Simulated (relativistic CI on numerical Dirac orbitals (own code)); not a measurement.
# Energy levels of At¹¹⁺

These numbers are calculated, not measured: Dirac-Coulomb-Breit CI, orbitals from a KLI potential per configuration, a model potential for QED, unscaled Slater integrals (own radial code, finite nucleus).

Configurations in the expansion (outside the closed core [Kr] 4d10 4f14): 5s2.5p6.5d6, 5s2.5p6.5d5.6s, 5s2.5p6.5d5.5f, 5s2.5p5.5d7, 5s2.5p6.5d5.6p, 5s2.5p6.5d5.5g, 5s2.5p6.5d4.6s.6p, 5s.5p6.5d7, 5s2.5p6.5d4.5f.6s, 5s2.5p5.5d6.5f, 5s2.5p6.5d5.7s, 5s2.5p6.5d5.7p, 5s2.5p5.5d6.5g, 5s2.5p5.5d6.6s, 5s2.5p6.5d5.8s, 5s2.5p6.5d4.6s2, 5s2.5p6.5d3.5f.6s2, 5s2.5p6.5d3.6s2.6p, 5s2.5p6.5d3.5g.6s2, 5p6.5d8, 5p5.5d9, 5s.5p6.5d5.6s2, 5s.5p6.5d4.5f.6s2, 5s.5p6.5d4.6s2.6p, 5s.5p6.5d4.5g.6s2. Double excitations out of closed p, d and f shells are left out; levels of such configurations are missing from the list, as are those of other unlisted configurations, and high levels can miss mixing partners. These lack a partner that the ground configuration has and come out too high: 5s2.5p5.5d6.5f, 5s2.5p5.5d6.5g, 5s2.5p5.5d6.6s.

The lowest level is 5s2.5p6.5d6 5D_4, with 57 % of that term; Hund's rules for 5s2.5p6.5d6 give 5D with J = 4, in agreement.

```csv
No.,Configuration,Term,J,E (cm⁻¹),%,Next component (%),Lifetime (s)
1,5s2.5p6.5d6,5D,4,0.0,57,29 3F,
2,5s2.5p6.5d6,3P,2,11321.9,40,30 5D,4.14e+02
3,5s2.5p6.5d6,5D,3,26122.4,80,12 3F,1.93e-03
4,5s2.5p6.5d6,5D,0,28428.8,48,33 3P,1.84e+01
5,5s2.5p6.5d6,5D,1,33087.4,66,23 3P,2.20e-03
6,5s2.5p6.5d6,5D,4,34612.9,28,25 3H,1.39e-03
7,5s2.5p6.5d6,3G,5,44573.9,54,44 3H,6.83e-03
8,5s2.5p6.5d6,3H,6,44734.7,73,25 1I,6.59e+01
9,5s2.5p6.5d6,3F,2,53512.8,51,27 1D,1.53e-03
10,5s2.5p6.5d6,3G,3,54695.4,34,34 3F,1.56e-03
11,5s2.5p6.5d6,5D,2,62535.1,46,24 3P,6.20e-04
12,5s2.5p6.5d6,3G,4,70540.8,42,25 3H,3.25e-03
13,5s2.5p6.5d6,3D,1,70556.5,57,32 3P,1.70e-03
14,5s2.5p6.5d6,3P,0,73855.2,82,11 5D,9.52e-04
15,5s2.5p6.5d6,3D,2,74520.3,46,34 3P,1.29e-03
16,5s2.5p6.5d6,1S,0,75390.9,53,30 5D,5.90e-04
17,5s2.5p6.5d6,3F,4,77100.4,44,27 3H,5.73e-04
18,5s2.5p6.5d6,3F,3,78874.3,45,33 3D,1.29e-03
19,5s2.5p6.5d6,3H,5,81374.6,54,44 3G,1.15e-03
20,5s2.5p6.5d6,1F,3,84602.3,46,22 3F,7.61e-04
21,5s2.5p6.5d6,1I,6,87541.5,73,25 3H,1.48e-03
22,5s2.5p6.5d6,3G,3,89262.6,51,37 3F,9.63e-04
23,5s2.5p6.5d6,3P,1,98844.5,67,32 3D,8.83e-04
24,5s2.5p6.5d6,1G,4,101373.6,63,23 3F,9.58e-04
25,5s2.5p6.5d6,1D,2,102279.7,43,28 3P,7.41e-04
26,5s2.5p6.5d6,3P,1,117469.8,76,23 5D,1.89e-04
27,5s2.5p6.5d6,3F,2,119347.1,79,9 3P,4.57e-04
28,5s2.5p6.5d6,3F,4,120948.1,71,13 1G,5.04e-04
29,5s2.5p6.5d6,1G,4,138948.9,66,15 3F,2.93e-04
30,5s2.5p6.5d6,3P,2,144038.2,57,20 1D,3.28e-04
```

Energies count from the lowest computed level; lifetimes are radiative, by E1, M1, E2, M2, E3 decay to levels of this space only.

The mean weight of the leading LS term, summed over parents, in these 30 levels is 56 %, and that of the leading jj configuration (from the same eigenvectors) 78 %, so jj coupling describes them better and the LS labels are nominal.

At this charge energies of transitions that change n are usually good to better than 1 %, and those within a shell (Δn = 0) to a few per cent. Terms inside the open d or f shell come out 10 to 20 % too wide with unscaled integrals. Levels and lines within the n = 5 or 6 shells can be off by up to 10 % or somewhat more, and those that change n by about 2 %, since core polarisation is missing.

LS names give the leading component of a level, which can be under half, so a name can repeat, a term be missing and a line seem to break the LS rules.

Time and hardware: the run behind this took 16 s (wall time) on one thread of Arm Neoverse V1. The host was shared, so the time is rough.
